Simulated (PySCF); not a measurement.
Al(H)2(F)(HNMe2) (C₂H₉AlFN), SMILES CNC.[F][AlH2] (of its parts, which are bonded in the computed structure), neutral, multiplicity 1.

The structure is a stationary point at PBE0-D3(BJ)/def2-SVP.

Vertical ionisation energy (IE) and electron affinity (EA) in eV. Rows of orbital energies are one-electron estimates. Where ΔSCF, EOM or ADC give a negative EA the extra electron is unbound and the value depends on the basis.

```json
[
 {"level": "−ε(HOMO), −ε(LUMO), CAM-B3LYP/def2-TZVP (PySCF)", "IE": "8.95", "EA": "-1.08"},
 {"level": "−ε(HOMO), −ε(LUMO), PBE/def2-TZVP (PySCF)", "IE": "[?]", "EA": "[?]"}
]
```

Q: Fill in the missing entries. (Estimate from the structure and the level; the computed values follow.)

A: 
- −ε(HOMO), −ε(LUMO), PBE/def2-TZVP (PySCF), IE: 6.21
- −ε(HOMO), −ε(LUMO), PBE/def2-TZVP (PySCF), EA: 0.57
